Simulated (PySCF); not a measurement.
Species: (E)1-methoxy-3-methyl-1-butene, C6H12O.
Structure used (GFN2-xTB), in Å, numbered top down from 1:
```xyz
19
C6H12O angstrom
C      3.0668    0.0571   -0.4718
O      2.2798    1.1196   -0.9504
C      0.9411    1.0557   -0.7236
C      0.2483    0.1148   -0.0990
C     -1.2402    0.1780    0.0792
C     -1.5918    0.1951    1.5682
C     -1.9051   -1.0148   -0.6111
H      4.0933    0.2922   -0.7481
H      2.7730   -0.8925   -0.9313
H      2.9930   -0.0324    0.6171
H      0.4630    1.9306   -1.1439
H      0.7263   -0.7582    0.3197
H     -1.6112    1.1002   -0.3797
H     -2.6690    0.2605    1.7037
H     -1.2386   -0.7125    2.0532
H     -1.1289    1.0492    2.0569
H     -1.5589   -1.9491   -0.1739
H     -2.9860   -0.9632   -0.5010
H     -1.6648   -1.0212   -1.6717
```

Computed, not measured: TDDFT wB97X-D/def2-SVPD, vertical, gas phase, core orbitals frozen in the response (PySCF 2.14.0, density-fitted response routines).

Transition dipole moments from the ground state, in atomic units and in the frame of the coordinates above (overall signs are arbitrary), for the states with f of 0.002 or more among the lowest 8:

```csv
state,E (hartree),μx,μy,μz
S1,0.2448,-0.068,-0.277,-0.499
S3,0.2581,1.222,0.703,-0.563
S5,0.2903,0.004,0.088,-0.061
S6,0.2903,0.026,0.105,0.176
S7,0.3132,-0.033,-0.131,-0.233
S8,0.3183,-0.024,-0.117,-0.206
```

(1) Work out the oscillator strengths.

(2) Label these states by symmetry in Cs.

(3) Which bond between heavy atoms lies closest to the direction of the S3 transition dipole?

(4) What angle do the transition dipoles of S3 and S8 make?

(5) How is the summed strength of these states shared among x, y and z?

(6) What peak molar absorption coefficient would the strongest computed level give as a lone Gaussian band 0.5 eV wide at half height?

Results:

(1) f = (2/3) ΔE |μ|² with ΔE in hartree (27.2114 eV).

| state | \|μ\|² (au) | \|μ\| (D) | f |
| --- | --- | --- | --- |
| S1 | 0.330 | 1.46 | 0.054 |
| S3 | 2.303 | 3.86 | 0.396 |
| S5 | 0.011 | 0.27 | 0.002 |
| S6 | 0.043 | 0.53 | 0.008 |
| S7 | 0.073 | 0.69 | 0.015 |
| S8 | 0.056 | 0.60 | 0.012 |

(2) The ground state is totally symmetric, so the direction of μ fixes the label. Polarised normal to the mirror plane, so A″: S1, S6, S7 and S8. Polarised in the mirror plane, so A′: S3 and S5.

(3) C3–C4, at 22° from it; next O2–C3 at 29°.

(4) |cos θ| = |μa·μb| / (|μa| |μb|) = 0.01, so θ ≈ 89° (taken between 0 and 90°, since the signs are arbitrary).

(5) (2/3) Σ ΔE μα² gives 0.258 for x, 0.108 for y and 0.122 for z, 0.488 in all.

(6) ε(max) = 2.175×10⁸ f / FWHM, with the width in cm⁻¹. S3: 2.175×10⁸ × 0.3963 / 4033 ≈ 21000 L mol⁻¹ cm⁻¹.

One conformer stands for the species.

The TDDFT wB97X-D/def2-SVPD run behind this (19 atoms in its input) took 85 s of wall time on one thread (processor not recorded).
